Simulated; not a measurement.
Reactions of H10N2Si3 (`N[Si](N)([SiH3])[SiH3]`).

Gas-phase electronic energies from the program, PBE0-D4/def2-TZVP geometries. CCSD(T)/CBS adds triple-zeta CCSD(T) − MP2 to the extrapolated MP2 energy (def2 sets, frozen cores). This one scheme is used for every species. Functionals use def2-TZVPP. def2 core potentials past Kr. For I outer-core shells are correlated without core-valence functions, which leaves a few kJ/mol of doubt a bond. One conformer a species, not always the lowest.

```json
{"reaction": "`N[Si](N)([SiH3])[SiH3]` + `C=[CH][Al]([CH3])[CH3]` → `C=C[Si](N)([SiH3])[SiH3]` + `[CH3][Al]([CH3])[NH2]`", "CCSD/CBS(def2) (kJ/mol)": "-45", "PBE0-D4 (kJ/mol)": "-45"}
{"reaction": "`N[Si](N)([SiH3])[SiH3]` + `CC1=CC1` → `[SiH3]C1=CC1` + `C[Si](N)(N)[SiH3]`", "CCSD/CBS(def2) (kJ/mol)": "-55", "PBE0-D4 (kJ/mol)": "-39"}
{"reaction": "`N[Si](N)([SiH3])[SiH3]` + `C=C(F)BO` → `N[Si](N)(O)[SiH3]` + `C=C(F)B[SiH3]`", "CCSD/CBS(def2) (kJ/mol)": "38", "PBE0-D4 (kJ/mol)": "51"}
{"reaction": "`N[Si](N)([SiH3])[SiH3]` + `CSCS` → `CSCS[SiH3]` + `N[SiH](N)[SiH3]`", "CCSD/CBS(def2) (kJ/mol)": "-62", "PBE0-D4 (kJ/mol)": "-54"}
{"reaction": "`N[Si](N)([SiH3])[SiH3]` + `Cl[SiH2]I` → `[SiH3][SiH2]I` + `N[Si](N)([SiH3])Cl`", "CCSD/CBS(def2) (kJ/mol)": "-40", "PBE0-D4 (kJ/mol)": "-38"}
{"reaction": "`N[Si](N)([SiH3])[SiH3]` + `[SH][AlH][SH]` → `N[SiH]([SiH3])[SiH3]` + `[NH2][Al]([SH])[SH]`", "CCSD/CBS(def2) (kJ/mol)": "-36", "PBE0-D4 (kJ/mol)": "-31"}
{"reaction": "`N[Si](N)([SiH3])[SiH3]` + `[SiH3]OCS` → `[SiH3]OCS[SiH3]` + `N[SiH](N)[SiH3]`", "CCSD/CBS(def2) (kJ/mol)": "-61", "PBE0-D4 (kJ/mol)": "-51"}
{"reaction": "`N[Si](N)([SiH3])[SiH3]` + `C=CCO` → `C=CCO[SiH3]` + `N[SiH](N)[SiH3]`", "CCSD/CBS(def2) (kJ/mol)": "-91", "PBE0-D4 (kJ/mol)": "-67"}
{"reaction": "`N[Si](N)([SiH3])[SiH3]` + `CS[Si]O` → `CS[Si]O[SiH3]` + `N[SiH](N)[SiH3]`", "CCSD/CBS(def2) (kJ/mol)": "-99", "PBE0-D4 (kJ/mol)": "-77"}
{"reaction": "`N[Si](N)([SiH3])[SiH3]` + `CCC[SiH2]O` → `O[SiH2]CC[SiH3]` + `C[Si](N)(N)[SiH3]`", "CCSD/CBS(def2) (kJ/mol)": "-43", "PBE0-D4 (kJ/mol)": "-35"}
```

Q: Give the CCSD(T)/CBS values in the same order. (Best estimate.)

A: The calculation gave: -45, -55, 40, -63, -39, -34, -60, -86, -95, -43 kJ/mol.

Largest T1 diagnostic: 0.014, for `CS[Si]O[SiH3]`.

Wall-clock times of runs on species here (5 to 17 atoms): PBE0-D4/def2-TZVPP single point (27 runs), 1 to 6 s each on 2 to 4 threads, plus one NVIDIA H100 GPU for 5 of the runs; PBE0-D4/def2-TZVP relaxation (27 runs), 7 s to 1.8 min each on 2 to 4 threads, plus one NVIDIA H100 GPU for 5 of the runs; CCSD(T)/def2-TZVPP single point (27 runs), 3.5 s to 10 min each on 2 to 4 threads, plus one NVIDIA H100 GPU for 7 of the runs; PBE0-D4/def2-TZVP vibrational analysis (21 runs), 22 s to 3.7 min each on 2 to 4 threads, plus one NVIDIA H100 GPU for one of the runs. They ran on various AMD EPYC, Arm Neoverse and Intel Xeon processors (where recorded). Some hosts and some GPUs were shared with other jobs. The program was a development build.
